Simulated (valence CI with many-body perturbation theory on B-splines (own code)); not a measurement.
**Fm LIX: E2, M1 decay**

Computed by valence CI with perturbative core correlation (CI+MBPT): six valence electrons over a frozen Dirac-Fock core [Kr], radial functions for each j: 7 s, 7 p, 8 d, 6 f, 4 g, 1 h, with the one-electron correlation potential Σ1 (screened to all orders), the two-electron term Σ2, the three-electron term Σ3, Breit, model QED; selected single and double excitations, second order for the rest, scaled by the run's own slope (own B-spline code, finite nucleus).

No measured spectrum was set against this ion. As an estimate, large intervals hold to a few tenths of a per cent, small ones and those within an open d or f shell to about a per cent. Among the levels kept, up to 690 cm⁻¹ of a level comes from second order outside the variational space, and about a tenth of that is noise between levels of different J, which matters for small intervals. The list stops below the first excitations out of the core. Only levels of the ground parity were solved; by the run's estimate the other parity begins above the list, which can be wrong where configurations are misplaced.

Lines 1 to 50 of 88 in falling wavelength, among levels below 212.17 eV, chosen from the decays that carry over 1 % of a level's rate. Wavelengths and rates use the calculated energies. Electric multipoles are in the length gauge with retardation, E1 and E2 with the static RPA response of the core. M1 uses the relativistic operator with retardation. S is in atomic units (e²a₀⁴ for E2 and M2, e²a₀⁶ for E3), for M1 in squared Bohr magnetons. Weak lines are less certain than strong ones. Lines between different terms over intervals too small for the method are left out, as are lines whose strength nearly cancels. The highest levels of a list are the least certain.

Levels are named by their leading jj configuration (3d3/2^4 stands for four electrons in 3d with j = 3/2), which in mixed levels can hold well under half, so a name can repeat and another be missing. Letters in brackets count levels of one name in rising energy.

```
λ vac (Å)                      Upper                      Lower  Type   A (s⁻¹)  S (a.u.)
     2696      (4d3/2^4 4d5/2^2) J=2      (4d3/2^4 4d5/2^2) J=4    E2  1.13e-02  7.20e-03
     1049      (4d3/2^4 4d5/2^2) J=0      (4d3/2^4 4d5/2^2) J=2    E2  4.92e+00  5.58e-03
     1044      (4d3/2^3 4d5/2^3) J=0  (4d3/2^3 4d5/2^3) J=1 [a]    M1  1.05e+04  4.41e-01
    914.0  (4d3/2^3 4d5/2^3) J=4 [b]      (4d3/2^3 4d5/2^3) J=5    M1  1.25e+03  3.20e-01
    667.6  (4d3/2^3 4d5/2^3) J=4 [b]  (4d3/2^3 4d5/2^3) J=4 [a]    M1  3.73e+03  3.70e-01
    634.6  (4d3/2^3 4d5/2^3) J=2 [b]  (4d3/2^3 4d5/2^3) J=3 [a]    M1  7.36e+03  3.48e-01
    183.8  (4d3/2^2 4d5/2^4) J=2 [a]  (4d3/2^3 4d5/2^3) J=1 [b]    M1  2.65e+05  3.05e-01
    179.9  (4d3/2^2 4d5/2^4) J=0 [a]  (4d3/2^3 4d5/2^3) J=1 [b]    M1  5.96e+05  1.29e-01
    179.1  (4d3/2^3 4d5/2^3) J=1 [a]      (4d3/2^4 4d5/2^2) J=0    M1  1.15e+06  7.36e-01
    175.5  (4d3/2^2 4d5/2^4) J=4 [a]  (4d3/2^3 4d5/2^3) J=4 [b]    M1  2.12e+05  3.82e-01
    173.8  (4d3/2^2 4d5/2^4) J=3 [a]  (4d3/2^3 4d5/2^3) J=2 [b]    M1  3.64e+05  4.96e-01
    173.7  (4d3/2^2 4d5/2^4) J=3 [a]  (4d3/2^3 4d5/2^3) J=3 [c]    M1  1.81e+05  2.46e-01
    168.7      (4d3/2^2 4d5/2^4) J=5  (4d3/2^3 4d5/2^3) J=4 [b]    M1  1.03e+06  2.01e+00
    164.1  (4d3/2^2 4d5/2^4) J=2 [a]  (4d3/2^3 4d5/2^3) J=3 [b]    M1  1.78e+05  1.46e-01
    161.6  (4d3/2^2 4d5/2^4) J=3 [b]  (4d3/2^3 4d5/2^3) J=2 [b]    M1  2.86e+05  3.14e-01
    161.2      (4d3/2^2 4d5/2^4) J=1  (4d3/2^3 4d5/2^3) J=2 [b]    M1  1.42e+06  6.61e-01
    160.4  (4d3/2^2 4d5/2^4) J=3 [b]  (4d3/2^3 4d5/2^3) J=4 [b]    M1  1.69e+06  1.80e+00
    159.0      (4d3/2^2 4d5/2^4) J=1  (4d3/2^3 4d5/2^3) J=1 [b]    M1  1.41e+06  6.33e-01
    158.7  (4d3/2^3 4d5/2^3) J=3 [a]      (4d3/2^4 4d5/2^2) J=2    M1  2.01e+06  2.08e+00
    156.9  (4d3/2^2 4d5/2^4) J=4 [b]  (4d3/2^3 4d5/2^3) J=3 [c]    M1  2.62e+05  3.38e-01
    156.6  (4d3/2^2 4d5/2^4) J=4 [a]  (4d3/2^3 4d5/2^3) J=3 [b]    M1  4.64e+05  5.94e-01
    155.9  (4d3/2^2 4d5/2^4) J=2 [b]  (4d3/2^3 4d5/2^3) J=2 [b]    M1  1.94e+05  1.36e-01
    155.8  (4d3/2^2 4d5/2^4) J=4 [b]  (4d3/2^3 4d5/2^3) J=4 [b]    M1  7.35e+04  9.28e-02
    154.1  (4d3/2^2 4d5/2^4) J=3 [a]  (4d3/2^3 4d5/2^3) J=3 [b]    M1  5.78e+05  5.49e-01
    153.8  (4d3/2^2 4d5/2^4) J=2 [b]  (4d3/2^3 4d5/2^3) J=1 [b]    M1  1.01e+05  6.85e-02
    153.0  (4d3/2^3 4d5/2^3) J=1 [a]      (4d3/2^4 4d5/2^2) J=2    M1  7.41e+06  2.95e+00
    152.1  (4d3/2^2 4d5/2^4) J=3 [a]  (4d3/2^3 4d5/2^3) J=2 [a]    M1  1.54e+06  1.40e+00
    151.8      (4d3/2^2 4d5/2^4) J=1      (4d3/2^3 4d5/2^3) J=0    M1  1.78e+06  6.93e-01
    149.9  (4d3/2^3 4d5/2^3) J=3 [a]      (4d3/2^4 4d5/2^2) J=4    M1  5.33e+06  4.66e+00
    149.3  (4d3/2^2 4d5/2^4) J=2 [a]  (4d3/2^3 4d5/2^3) J=1 [a]    M1  3.46e+06  2.14e+00
    149.2  (4d3/2^3 4d5/2^3) J=4 [a]      (4d3/2^4 4d5/2^2) J=4    M1  6.39e+06  7.09e+00
    147.2  (4d3/2^2 4d5/2^4) J=4 [a]      (4d3/2^3 4d5/2^3) J=5    M1  1.58e+06  1.68e+00
    146.7  (4d3/2^2 4d5/2^4) J=0 [a]  (4d3/2^3 4d5/2^3) J=1 [a]    M1  1.59e+07  1.86e+00
    146.2  (4d3/2^3 4d5/2^3) J=1 [b]      (4d3/2^4 4d5/2^2) J=0    M1  2.94e+06  1.02e+00
    144.5  (4d3/2^2 4d5/2^4) J=3 [b]  (4d3/2^3 4d5/2^3) J=3 [b]    M1  2.98e+06  2.33e+00
    144.2  (4d3/2^2 4d5/2^4) J=2 [a]  (4d3/2^3 4d5/2^3) J=3 [a]    M1  1.07e+07  5.95e+00
    143.2  (4d3/2^2 4d5/2^4) J=2 [c]  (4d3/2^3 4d5/2^3) J=2 [b]    M1  3.39e+06  1.85e+00
    143.1  (4d3/2^2 4d5/2^4) J=2 [c]  (4d3/2^3 4d5/2^3) J=3 [c]    M1  3.02e+06  1.64e+00
    143.0      (4d3/2^2 4d5/2^4) J=5      (4d3/2^3 4d5/2^3) J=6    M1  3.55e+06  4.24e+00
    142.7  (4d3/2^2 4d5/2^4) J=3 [b]  (4d3/2^3 4d5/2^3) J=2 [a]    M1  1.99e+06  1.50e+00
    142.4      (4d3/2^2 4d5/2^4) J=5      (4d3/2^3 4d5/2^3) J=5    M1  1.81e+06  2.13e+00
    142.3      (4d3/2^2 4d5/2^4) J=1  (4d3/2^3 4d5/2^3) J=2 [a]    M1  1.33e+06  4.25e-01
    141.7  (4d3/2^3 4d5/2^3) J=2 [a]      (4d3/2^4 4d5/2^2) J=2    M1  4.03e+06  2.13e+00
    141.5  (4d3/2^2 4d5/2^4) J=2 [c]  (4d3/2^3 4d5/2^3) J=1 [b]    M1  1.67e+06  8.75e-01
    140.8  (4d3/2^2 4d5/2^4) J=4 [b]  (4d3/2^3 4d5/2^3) J=3 [b]    M1  9.03e+05  8.40e-01
    140.7      (4d3/2^3 4d5/2^3) J=5      (4d3/2^4 4d5/2^2) J=4    M1  1.40e+06  1.59e+00
    140.1      (4d3/2^3 4d5/2^3) J=6      (4d3/2^4 4d5/2^2) J=4    E2  9.73e+02  6.10e-04
    140.0  (4d3/2^3 4d5/2^3) J=3 [b]      (4d3/2^4 4d5/2^2) J=2    M1  6.32e+05  4.50e-01
    139.8  (4d3/2^2 4d5/2^4) J=2 [b]  (4d3/2^3 4d5/2^3) J=3 [b]    M1  1.78e+06  9.00e-01
    139.4      (4d3/2^2 4d5/2^4) J=6      (4d3/2^3 4d5/2^3) J=6    M1  2.68e+06  3.50e+00
```

The calculation behind this took 18 min of wall time on one thread of Intel Xeon at 2.3 GHz. The host was shared with other jobs.
